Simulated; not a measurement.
Q: Excited configurations of Ra: one electron is placed in a higher orbital outside [Rn] 7s1. The ground configuration is [Rn] 7s2. Method: scalar-relativistic Kohn-Sham, BLYP, spin-polarised, spherical densities, finite nucleus; open shells are filled with parallel spins first (spin-orbit coupling, left out, can overturn this in heavy ions); Fermi nuclear charge, rms radius 5.7211 fm; computed with a radial shooting solver on a logarithmic mesh with Libxc functionals. Excitation = E - E(ground); binding = E(ion) - E, where the ion is the core of charge +1; n* = 1/sqrt(2 binding) in atomic units, and the quantum defect is n - n*.

| outer orbital | excitation (eV) | binding (eV) | n* | quantum defect | eigenvalue (eV) | <r> (bohr) |
|---|---|---|---|---|---|---|
| 6d | 1.723 | 3.541 | 1.960 | 4.040 | -1.172 | 4.475 |
| 7p | 2.119 | 3.145 | 2.080 | 4.920 | -1.592 | 6.450 |

Estimate the row for 7d.

A: excitation (eV) 3.923; binding (eV) 1.341; n* 3.186; quantum defect 3.814; eigenvalue (eV) -0.640; <r> (bohr) 12.76. The Delta-SCF ionisation energy is 5.263 eV (NIST Atomic Spectra Database: 5.278 eV, measured). Self-interaction in the functional shifts the binding energies and quantum defects, so they are the method's values and not measured ones.

Timing: 5 timed runs behind this took 0.32 to 0.67 s of wall time each (median 0.37 s), on one thread (processor not recorded).
